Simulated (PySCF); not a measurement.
PySCF job for Al(H)2(OH)(PH3) (AlH6OP), SMILES P.[AlH2][OH] (of its parts, which are bonded in the computed structure), neutral, multiplicity 1, HF/def2-TZVPD. Geometry: PBE0-D3(BJ)/def2-SVP.

```python
import numpy as np
from pyscf import gto, scf, dft, lo
from pyscf.data import radii
from pyscf.prop.polarizability import rks as pol

mol = gto.M(
    atom='''
    Al   -0.88969888    0.12005660    0.69037477
    H    -0.65442490   -0.94595209    1.86263470
    H    -2.10587396   -0.02118138   -0.33241644
    O    -0.26679302    1.72064768    0.87334288
    H     0.24235428    1.99133378    1.63852023
    P     0.82883364   -0.86530782   -0.98422352
    H     2.20097625   -1.01719562   -0.65436955
    H     0.98963035   -0.18495706   -2.21803179
    H     0.59526307   -2.16834756   -1.49459920
    ''',
    basis='def2-TZVPD',
    charge=0,
    spin=0,
    max_memory=1600,
    verbose=4,
)
mf = scf.RHF(mol).density_fit(auxbasis='def2-universal-jkfit')
mf.conv_tol = 1e-10
mf.max_cycle = 100
mf.kernel()
mf.analyze()

# [left out here: the lines that compute and print the populations, bond orders and multipoles]
```

Log of the run:

```
PySCF version 2.14.0

[INPUT] verbose = 4
[INPUT] num. atoms = 9
[INPUT] num. electrons = 42
[INPUT] charge = 0
[INPUT] spin (= nelec alpha-beta = 2S) = 0
[INPUT] symmetry False subgroup None
[INPUT] Mole.unit = angstrom
[INPUT] Symbol           X                Y                Z      unit          X                Y                Z       unit  Magmom
[INPUT]  1 Al    -0.889698880000   0.120056600000   0.690374770000 AA   -1.681287216532   0.226874093446   1.304619238610 Bohr   0.0
[INPUT]  2 H     -0.654424900000  -0.945952090000   1.862634700000 AA   -1.236683830096  -1.787590377060   3.519869453111 Bohr   0.0
[INPUT]  3 H     -2.105873960000  -0.021181380000  -0.332416440000 AA   -3.979525037253  -0.040027007140  -0.628176030903 Bohr   0.0
[INPUT]  4 O     -0.266793020000   1.720647680000   0.873342880000 AA   -0.504165739746   3.251552872068   1.650378856039 Bohr   0.0
[INPUT]  5 H      0.242354280000   1.991333780000   1.638520230000 AA    0.457983214316   3.763075466795   3.096354484259 Bohr   0.0
[INPUT]  6 P      0.828833640000  -0.865307820000  -0.984223520000 AA    1.566268582426  -1.635194793244  -1.859912898155 Bohr   0.0
[INPUT]  7 H      2.200976250000  -1.017195620000  -0.654369550000 AA    4.159242319172  -1.922221136907  -1.236579233755 Bohr   0.0
[INPUT]  8 H      0.989630350000  -0.184957060000  -2.218031790000 AA    1.870130326057  -0.349518188205  -4.191472618679 Bohr   0.0
[INPUT]  9 H      0.595263070000  -2.168347560000  -1.494599200000 AA    1.124884174368  -4.097583031269  -2.824383153994 Bohr   0.0

nuclear repulsion = 144.573318530548
number of shells = 74
number of NR pGTOs = 259
number of NR cGTOs = 180
basis = def2-TZVPD
ecp = {}


******** <class 'pyscf.df.df_jk.DFRHF'> ********
method = DFRHF
initial guess = minao
damping factor = 0
level_shift factor = 0
DIIS = <class 'pyscf.scf.diis.CDIIS'>
diis_start_cycle = 1
diis_space = 8
diis_damp = 0
SCF conv_tol = 1e-10
SCF conv_tol_grad = None
SCF max_cycles = 100
direct_scf = False
Set gradient conv threshold to 1e-05
Initial guess from minao.
******** <class 'pyscf.df.df.DF'> ********
auxbasis = def2-universal-jkfit
init E= -660.678968779258
  HOMO = -0.311231146167944  LUMO = 0.0169230622277182  gap/eV = 8.92953
cycle= 1 E= -661.006643559175  delta_E= -0.328  |g|= 0.618  |ddm|= 2.08
  HOMO = -0.336342179053337  LUMO = 0.0459713108482907  gap/eV = 10.40328
cycle= 2 E= -661.075334689881  delta_E= -0.0687  |g|= 0.419  |ddm|= 0.693
  HOMO = -0.395626100058928  LUMO = 0.0522845008273271  gap/eV = 12.18827
cycle= 3 E= -661.106240549141  delta_E= -0.0309  |g|= 0.0548  |ddm|= 0.266
  HOMO = -0.398990930157863  LUMO = 0.0557111926901076  gap/eV = 12.37307
cycle= 4 E= -661.107809575207  delta_E= -0.00157  |g|= 0.0134  |ddm|= 0.0983
  HOMO = -0.398343105666265  LUMO = 0.0555611532787226  gap/eV = 12.35136
cycle= 5 E= -661.107912629831  delta_E= -0.000103  |g|= 0.00332  |ddm|= 0.0245
  HOMO = -0.398353688510337  LUMO = 0.0555271734965005  gap/eV = 12.35073
cycle= 6 E= -661.107921445789  delta_E= -8.82e-06  |g|= 0.000807  |ddm|= 0.00717
  HOMO = -0.398369323157196  LUMO = 0.0555188452860601  gap/eV = 12.35093
cycle= 7 E= -661.107921970288  delta_E= -5.24e-07  |g|= 0.000182  |ddm|= 0.00178
  HOMO = -0.398359781460579  LUMO = 0.0555174442549428  gap/eV = 12.35063
cycle= 8 E= -661.107921999297  delta_E= -2.9e-08  |g|= 3.46e-05  |ddm|= 0.000448
  HOMO = -0.398361031041618  LUMO = 0.0555163813987535  gap/eV = 12.35063
cycle= 9 E= -661.10792200025  delta_E= -9.53e-10  |g|= 9.56e-06  |ddm|= 7.51e-05
  HOMO = -0.398360130193537  LUMO = 0.0555165081669639  gap/eV = 12.35061
cycle= 10 E= -661.107922000321  delta_E= -7.12e-11  |g|= 2.43e-06  |ddm|= 2.23e-05
  HOMO = -0.398360227950604  LUMO = 0.0555164314168938  gap/eV = 12.35061
Extra cycle  E= -661.107922000323  delta_E= -2.05e-12  |g|= 1.08e-06  |ddm|= 4.94e-06
converged SCF energy = -661.107922000323
**** SCF Summaries ****
Total Energy =                        -661.107922000323015
Nuclear Repulsion Energy =             144.573318530547738
One-electron Energy =                -1204.510665417187283
Two-electron Energy =                  398.829424886316531
Two-electron Coulomb Energy =          450.072134065770626
DFT Exchange-Correlation Energy =      -51.242709179454096
HOMO-LUMO gap [eV] =                    12.350612983517022
**** MO energy ****
MO #1   energy= -79.9934778598134  occ= 2
MO #2   energy= -58.4372004859318  occ= 2
MO #3   energy= -20.5097153599087  occ= 2
MO #4   energy= -7.53938994255021  occ= 2
MO #5   energy= -5.43372068498283  occ= 2
MO #6   energy= -5.43369259809131  occ= 2
MO #7   energy= -5.43279145194041  occ= 2
MO #8   energy= -4.85158112901986  occ= 2
MO #9   energy= -3.16783944444975  occ= 2
MO #10  energy= -3.16615473355101  occ= 2
MO #11  energy= -3.16562454629122  occ= 2
MO #12  energy= -1.27378248040257  occ= 2
MO #13  energy= -0.90284217528724  occ= 2
MO #14  energy= -0.654915736949519 occ= 2
MO #15  energy= -0.575063966680934 occ= 2
[...]
pop of  0 Al 3px          0.47833
pop of  0 Al 3py          0.38847
pop of  0 Al 3pz          0.56826
pop of  0 Al 4px          0.00429
pop of  0 Al 4py          0.00586
pop of  0 Al 4pz          0.00433
pop of  0 Al 5px          0.00065
pop of  0 Al 5py          0.00046
pop of  0 Al 5pz          0.00068
pop of  0 Al 6px          0.00011
pop of  0 Al 6py          0.00049
pop of  0 Al 6pz          0.00010
pop of  0 Al 3dxy         0.00872
pop of  0 Al 3dyz         0.01084
pop of  0 Al 3dz^2        0.00266
pop of  0 Al 3dxz         0.00744
pop of  0 Al 3dx2-y2      0.00829
pop of  0 Al 4dxy         0.00031
pop of  0 Al 4dyz         0.00057
pop of  0 Al 4dz^2        0.00039
pop of  0 Al 4dxz         0.00053
pop of  0 Al 4dx2-y2      0.00054
pop of  0 Al 5dxy         0.00104
pop of  0 Al 5dyz         0.00136
pop of  0 Al 5dz^2        0.00072
pop of  0 Al 5dxz         0.00118
pop of  0 Al 5dx2-y2      0.00092
pop of  0 Al 4f-3         0.00093
pop of  0 Al 4f-2         0.00048
pop of  0 Al 4f-1         0.00064
pop of  0 Al 4f+0         0.00037
pop of  0 Al 4f+1         0.00018
pop of  0 Al 4f+2         0.00112
pop of  0 Al 4f+3         0.00038
pop of  1 H 1s            1.21883
pop of  1 H 2s            0.00069
pop of  1 H 3s            0.00225
pop of  1 H 2px           0.00058
pop of  1 H 2py           0.00136
pop of  1 H 2pz           0.00179
pop of  1 H 3px           0.00081
pop of  1 H 3py           0.00098
pop of  1 H 3pz           0.00072
pop of  2 H 1s            1.21150
pop of  2 H 2s            0.00055
pop of  2 H 3s            0.00196
pop of  2 H 2px           0.00186
pop of  2 H 2py           0.00083
pop of  2 H 2pz           0.00115
pop of  2 H 3px           0.00065
pop of  2 H 3py           0.00108
pop of  2 H 3pz           0.00088
pop of  3 O 1s            1.99999
pop of  3 O 2s            1.63577
pop of  3 O 3s            0.00201
pop of  3 O 4s            0.00158
pop of  3 O 5s            0.00082
pop of  3 O 6s            0.00019
pop of  3 O 2px           1.76528
pop of  3 O 2py           1.78236
pop of  3 O 2pz           1.64785
pop of  3 O 3px           0.00602
pop of  3 O 3py           0.00533
pop of  3 O 3pz           0.00534
pop of  3 O 4px           0.00228
pop of  3 O 4py           0.00236
pop of  3 O 4pz           0.00204
pop of  3 O 5px           0.00080
pop of  3 O 5py           0.00047
pop of  3 O 5pz           0.00060
pop of  3 O 3dxy          0.00138
pop of  3 O 3dyz          0.00130
pop of  3 O 3dz^2         0.00246
pop of  3 O 3dxz          0.00270
pop of  3 O 3dx2-y2       0.00168
pop of  3 O 4dxy          0.00031
pop of  3 O 4dyz          0.00044
pop of  3 O 4dz^2         0.00030
pop of  3 O 4dxz          0.00034
pop of  3 O 4dx2-y2       0.00026
pop of  3 O 5dxy          0.00024
pop of  3 O 5dyz          0.00035
pop of  3 O 5dz^2         0.00026
pop of  3 O 5dxz          0.00055
pop of  3 O 5dx2-y2       0.00028
pop of  3 O 4f-3          0.00010
pop of  3 O 4f-2          0.00018
pop of  3 O 4f-1          0.00012
pop of  3 O 4f+0          0.00004
pop of  3 O 4f+1          0.00029
pop of  3 O 4f+2          0.00011
pop of  3 O 4f+3          0.00012
pop of  4 H 1s            0.64463
pop of  4 H 2s            0.00570
pop of  4 H 3s            0.00466
pop of  4 H 2px           0.00269
pop of  4 H 2py           0.00262
pop of  4 H 2pz           0.00204
pop of  4 H 3px           0.00044
pop of  4 H 3py           0.00079
pop of  4 H 3pz           0.00056
pop of  5 P 1s            1.99997
pop of  5 P 2s            1.99682
pop of  5 P 3s            1.43060
pop of  5 P 4s            0.00300
pop of  5 P 5s            0.00113
pop of  5 P 6s            0.00041
pop of  5 P 2px           1.99998
pop of  5 P 2py           1.99998
pop of  5 P 2pz           1.99998
pop of  5 P 3px           1.09583
pop of  5 P 3py           0.97133
pop of  5 P 3pz           1.13515
pop of  5 P 4px           0.00531
pop of  5 P 4py           0.00685
pop of  5 P 4pz           0.00520
pop of  5 P 5px           0.00055
pop of  5 P 5py           0.00052
pop of  5 P 5pz           0.00058
pop of  5 P 6px           0.00031
pop of  5 P 6py           0.00027
pop of  5 P 6pz           0.00034
pop of  5 P 3dxy          0.00195
pop of  5 P 3dyz          0.01014
pop of  5 P 3dz^2         0.00780
pop of  5 P 3dxz          0.00436
pop of  5 P 3dx2-y2       0.01340
pop of  5 P 4dxy          0.00044
pop of  5 P 4dyz          0.00235
pop of  5 P 4dz^2         0.00203
pop of  5 P 4dxz          0.00052
pop of  5 P 4dx2-y2       0.00337
pop of  5 P 5dxy          0.00015
pop of  5 P 5dyz          0.00019
pop of  5 P 5dz^2         0.00008
pop of  5 P 5dxz          0.00013
pop of  5 P 5dx2-y2       0.00010
pop of  5 P 4f-3          0.00010
pop of  5 P 4f-2          0.00025
pop of  5 P 4f-1          0.00066
pop of  5 P 4f+0          0.00008
pop of  5 P 4f+1          0.00013
pop of  5 P 4f+2          0.00104
pop of  5 P 4f+3          0.00049
pop of  6 H 1s            0.99041
pop of  6 H 2s            0.00585
pop of  6 H 3s            0.00072
pop of  6 H 2px           0.00501
pop of  6 H 2py           0.00024
pop of  6 H 2pz           0.00064
pop of  6 H 3px           0.00082
pop of  6 H 3py           0.00091
pop of  6 H 3pz           0.00067
pop of  7 H 1s            0.98558
pop of  7 H 2s            0.00590
pop of  7 H 3s            0.00073
pop of  7 H 2px           0.00027
pop of  7 H 2py           0.00177
pop of  7 H 2pz           0.00408
pop of  7 H 3px           0.00093
pop of  7 H 3py           0.00065
pop of  7 H 3pz           0.00085
pop of  8 H 1s            0.98765
pop of  8 H 2s            0.00583
pop of  8 H 3s            0.00072
pop of  8 H 2px           0.00050
pop of  8 H 2py           0.00471
pop of  8 H 2pz           0.00079
pop of  8 H 3px           0.00079
pop of  8 H 3py           0.00067
pop of  8 H 3pz           0.00098
 [note: PySCF takes these on meta-Lowdin orbitals]
 ** Mulliken atomic charges  **
charge of    0Al =      0.70004
charge of    1H =     -0.22800
charge of    2H =     -0.22047
charge of    3O =     -0.87489
charge of    4H =      0.33587
charge of    5P =      0.29612
charge of    6H =     -0.00527
charge of    7H =     -0.00075
charge of    8H =     -0.00264
Dipole moment(X, Y, Z, Debye):  3.31733, -1.94204, -1.61432
Mulliken charges [ 0.5928 -0.2273 -0.2067 -0.6679  0.3059 -0.2947  0.161   0.1682  0.1687] spin [0. 0. 0. 0. 0. 0. 0. 0. 0.]
lowdin charges [ 0.1479 -0.1319 -0.1264 -0.3505  0.0189  0.7583 -0.1071 -0.1018 -0.1073] spin [0. 0. 0. 0. 0. 0. 0. 0. 0.]
meta_lowdin charges [ 7.000e-01 -2.280e-01 -2.205e-01 -8.749e-01  3.359e-01  2.961e-01
 -5.300e-03 -8.000e-04 -2.600e-03] spin [0. 0. 0. 0. 0. 0. 0. 0. 0.]
IAO charges [ 0.8537 -0.2923 -0.2835 -0.922   0.3571  0.3789 -0.0331 -0.0281 -0.0307] spin [0. 0. 0. 0. 0. 0. 0. 0. 0.]
bond order Al1-H2: Mayer 0.897, Wiberg (Lowdin) 0.848
bond order Al1-H3: Mayer 0.915, Wiberg (Lowdin) 0.839
bond order Al1-O4: Mayer 1.059, Wiberg (Lowdin) 1.618
bond order H2-O4: Mayer 0.025, Wiberg (Lowdin) 0.135
bond order H3-O4: Mayer 0.014, Wiberg (Lowdin) 0.142
bond order Al1-H5: Mayer 0.024, Wiberg (Lowdin) 0.167
bond order O4-H5: Mayer 0.924, Wiberg (Lowdin) 1.293
bond order Al1-P6: Mayer 0.436, Wiberg (Lowdin) 0.717
bond order H2-P6: Mayer 0.015, Wiberg (Lowdin) 0.108
bond order H3-P6: Mayer 0.016, Wiberg (Lowdin) 0.122
bond order O4-P6: Mayer 0.020, Wiberg (Lowdin) 0.135
bond order P6-H7: Mayer 0.900, Wiberg (Lowdin) 1.075
bond order P6-H8: Mayer 0.901, Wiberg (Lowdin) 1.069
bond order H7-H8: Mayer -0.014, Wiberg (Lowdin) 0.134
bond order P6-H9: Mayer 0.907, Wiberg (Lowdin) 1.075
bond order H7-H9: Mayer -0.013, Wiberg (Lowdin) 0.135
bond order H8-H9: Mayer -0.012, Wiberg (Lowdin) 0.134
dipole / D [ 3.3173 -1.942  -1.6143] traceless quadrupole (Buckingham) / D A [[-0.8225 -0.4255 -1.8796]
 [-0.4255 -3.1933  7.08  ]
 [-1.8796  7.08    4.0158]]
ESP charges [ 0.9076 -0.3616 -0.3274 -0.8265  0.3816  0.0612  0.0501  0.0681  0.047 ]
Isotropic polarizability 59.00119232
Polarizability anisotropy 4.79121525343
 [note: PySCF takes this from the diagonal elements only, so it depends on the axes; with the off-diagonal ones (xy -3.21, xz -4.80, yz 3.03 bohr^3) the true anisotropy is much larger]
```

The calculation finished and met its thresholds.

Cost: roughly 9 core-seconds.
